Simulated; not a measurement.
Reactions of C2H4GaN, SMILES `[GaH2][C]1=NC1`.

Isolated molecules relaxed with PBE0-D4/def2-TZVP; ΔE leaves out vibrations. CCSD(T)/CBS adds triple-zeta CCSD(T) − MP2 to the extrapolated MP2 energy (def2 sets, frozen cores). This one scheme is used for every species, atoms too. Open shells (•) are unrestricted, without spin–orbit coupling. Spin–orbit coupling would lower the free atoms: a little for C; clearly for Ga. For Ga outer-core shells are correlated without core-valence functions, so the limit isn't a true one: a few kJ/mol of doubt a bond, and 10 to 20 or more in all where bonds break to atoms. Scalar relativity is left out up to krypton. Each species was taken in one conformer, which may not be the lowest. Close contacts that the SMILES don't draw, and that count in the energies: Ga···O 2.22 Å in `CO[CH2][AlH][GaH2]`; H···Ga 2.00 Å in `CB/N=[CH]\[GaH2]`.

Task: Order these by ΔE at CCSD(T)/CBS, lowest first. (An estimate is asked.)
A. `[GaH2][C]1=NC1` → 2 C• + Ga• + 4 H• + N•
B. `[GaH2][C]1=NC1` + `N=C(O)[SiH3]` → `N=[C](O)[GaH2]` + `[SiH3]C1=NC1`
C. `[GaH2][C]1=NC1` + `CO[CH2][AlH][OH]` → `CO[CH2][AlH][GaH2]` + `OC1=NC1`
D. `[GaH2][C]1=NC1` + H₂S → `[SH][GaH2]` + `C1=NC1`
E. `[GaH2][C]1=NC1` + `C1CO1` → `[GaH2][CH]1CO1` + `C1=NC1`
F. `[GaH2][C]1=NC1` + `C=NBC` → `CB/N=[CH]\[GaH2]` + `C1=NC1`
G. `[GaH2][C]1=NC1` + H₂O → `[OH][GaH2]` + `C1=NC1`
H. `[GaH2][C]1=NC1` → `N=C=[CH][GaH2]`

Result: H (-104.4 kJ/mol), D (-83.9 kJ/mol), G (-46.8 kJ/mol), B (+2.8 kJ/mol), E (+36.2 kJ/mol), F (+75.8 kJ/mol), C (+152.2 kJ/mol), A (+2751.8 kJ/mol).

Largest T1 diagnostic: 0.015, for `N=C=[CH][GaH2]`.

Wall-clock times of runs on species here (3 to 13 atoms): PBE0-D4/def2-TZVP relaxation (17 runs), 0.6 s to 2.2 min each on 2 to 4 threads, plus one NVIDIA H100 GPU for one of the runs; PBE0-D4/def2-TZVP vibrational analysis (17 runs), 0.8 s to 3.8 min each on 2 to 4 threads, plus one NVIDIA H100 GPU for one of the runs. They ran on various AMD EPYC, Arm Neoverse and Intel Xeon processors (where recorded). Some hosts and some GPUs were shared, so the times are rough. The program was a development build.
